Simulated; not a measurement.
Species: Po IV. Configuration: [Hg] 6p1.

Calculated with a radial shooting solver on a logarithmic mesh with Libxc functionals: non-relativistic Kohn-Sham, Slater X-alpha with alpha = 0.96, spin-unpolarised, spherical densities, point nucleus; relativity is left out, which matters for an element this heavy.

Energy parts (hartree):
total: -20818.9068
kinetic: 20818.9068
electron-nucleus: -49314.6378
Hartree: 8196.6246
exchange: -519.8005

Orbitals (lengths in bohr, moments of r in powers of bohr):
orbital  occ.  eigenvalue (hartree)       <r^4>      <r^2>
1s          2             -3064.218   4.717e-07  0.0004328
2s          2             -522.4092  0.00007471   0.006683
2p          6             -504.2748  0.00004645   0.004914
3s          2             -127.5186    0.002472    0.04082
3p          6             -118.7158    0.002161    0.03738
3d         10             -102.1572    0.001407    0.02851
4s          2             -30.28452     0.05148     0.1899
4p          6             -26.34104     0.05412     0.1925
4d         10             -18.99933     0.05994     0.1965
4f         14              -8.94129     0.07608     0.2023
5s          2              -6.40403       1.121     0.8878
5p          6              -5.01289       1.467      1.004
5d         10              -2.68222       3.177      1.422
6s          2              -1.53336       31.80      4.738
6p          1              -1.18061       51.94      6.020

The highest occupied level is 6p at -32.126 eV. The electron density at the nucleus is 4.271e+05 e/bohr^3. Virial ratio -V/T = 2.00000. The density falls to 0.001 e/bohr^3 at r = 3.71 bohr. Summed over all electrons, <r^2> = 44.48 bohr^2, which gives a Langevin (diamagnetic) susceptibility term of -35.2 x 10^-6 cm^3/mol.

Cost: the run behind this needed 0.11 s (wall time) on one thread (processor not recorded).
